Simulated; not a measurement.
Computed with an electronic-structure code on PBE0-D4/def2-TZVP structures; ΔE is electronic, products minus reactants. CCSD(T)/CBS adds triple-zeta CCSD(T) − MP2 to the extrapolated MP2 energy (def2 sets, frozen cores). This one scheme is used for every species. DFT in def2-TZVPP. For Ti outer-core shells are correlated without core-valence functions, which leaves a few kJ/mol of doubt a bond. Scalar relativity is left out up to krypton. One conformer a species, not always the lowest.

Reaction (ligand exchange at a Ti–N bond): `C[N](C)[Ti]([NH2])([F])[N](C)C` + dimethylamine → `C[N](C)[Ti]([F])([N](C)C)[N](C)C` + NH₃

(1) Is it downhill or uphill in electronic energy at CCSD(T)/CBS, and by how much? (Best estimate.)

(2) What do these levels give: LDA (SPW92), PBE0-D4, BHLYP-D4, ωB97M-V, revPBE, PBE0, LC-ωPBE, HF/def2-SVP, CCSD/def2-SVP, SCS-MP2/def2-TZVPP, CCSD(T)/def2-TZVPP, HF/CBS(def2)? (Best estimate.)

Largest T1 diagnostic among the species: 0.022, so the coupled-cluster value is less sure than usual.

Results:

(1) The program gave: Downhill: ΔE = -0.23 eV.

(2) The calculation gave: LDA (SPW92) -0.18, PBE0-D4 -0.16, BHLYP-D4 -0.13, ωB97M-V -0.13, revPBE -0.05, PBE0 -0.06, LC-ωPBE -0.03, HF/def2-SVP 0.01, CCSD/def2-SVP -0.24, SCS-MP2/def2-TZVPP -0.21, CCSD(T)/def2-TZVPP -0.23, HF/CBS(def2) 0.10 eV.

The D4 term adds −0.15 eV with B3LYP and −0.10 eV with PBE0; it sums over pairs of atoms, weighted by their polarisabilities, and B3LYP, whose exchange is more repulsive, gets the larger term. From BLYP to BHLYP (50 % exact exchange), in def2-TZVPP and without D4, ΔE moves by +0.04 eV.

B3LYP here is the variant with VWN-RPA as its local correlation; programs differ in this.

Wall times of runs on species here (4 to 29 atoms): BHLYP-D4/def2-TZVPP single point (4 runs), 0.97 to 3.8 s each on 2 to 11 threads, plus one NVIDIA H100 GPU for 2 of the runs; PBE0-D4/def2-TZVP vibrational analysis (2 runs), 7.5 to 67 s each on 2 threads. The processor was AMD EPYC 7R13 (where recorded). Some hosts and some GPUs were shared with other jobs. The program was a development build.
